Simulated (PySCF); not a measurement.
**SbH2(SiH3): 2 charge schemes on one density**

SbH2(SiH3).
Structure used (PBE0-D3(BJ)/def2-SVP), in Å, numbered top down from 1:
```xyz
7
H5SbSi angstrom
Sb     0.6529    1.0966    1.1397
H      2.0174    1.0511    0.0978
H     -0.1193    2.2573    0.1389
Si    -0.4485   -0.8305   -0.1815
H     -0.4309   -0.6002   -1.6575
H     -1.8649   -0.9791    0.2727
H      0.2852   -2.0972    0.1213
```

Density: PBE0/pcSseg-1 (def2-TZVP on Sb) (PySCF); schemes: Mulliken and ESP-fitted. Isolated species at its PBE0-D3(BJ)/def2-SVP geometry, gas phase. Atoms past krypton carry effective core potentials; spin–orbit coupling is left out.

Question: Atoms with like bonding are taken together and averaged. At which atom do the 2 schemes differ most?

Answer: At Sb1: from -0.191 (Mulliken) to -0.010 e (ESP-fitted), 0.181 e apart.

Question: Which atoms carry the lowest charge in the Mulliken and ESP-fitted schemes?

Answer: The schemes don't all agree: Mulliken Sb1 (-0.191); ESP-fitted H5/H6/H7 (-0.067).

Question: Tabulate the Mulliken and ESP-fitted charges.

Answer: In e; atoms taken as equivalent share a row and are averaged (×n: the atom named and its like, n in all):

```
    atom                    environment  Mulliken  ESP-fitted
     Sb1  antimony bonded to Si and 2 H    -0.191      -0.010
   H2/H3                hydrogen on Sb1    +0.022      -0.009
     Si4   silicon bonded to Sb and 3 H    +0.347      +0.230
H5/H6/H7                hydrogen on Si4    -0.067      -0.067
```

Mean size of the charges over all atoms: Mulliken 0.112 e, ESP-fitted 0.066 e. Each set sums to the total charge, 0, to within 0.001 e. The Mulliken scheme counts on each atom the diagonal of the density matrix times the overlap matrix over that atom's basis functions. The ESP scheme fits charges at the nuclei, held to the total charge, to the electrostatic potential on points at 1.4 to 2.0 times the van der Waals radii.

Question: Sum the charges by element, for elements with more than one atom.

Answer: 
| element | atoms | Mulliken | ESP-fitted |
| --- | --- | --- | --- |
| H | 5 | -0.157 | -0.220 |

These values come from a run that also computed NMR shieldings. Hardware: one thread of an Arm Neoverse V2, shared host with 32 logical CPUs at a one-minute load of 18. Cost: 6.0 s wall (with the writing of density and orbital grids), 0.39 GiB resident at most.
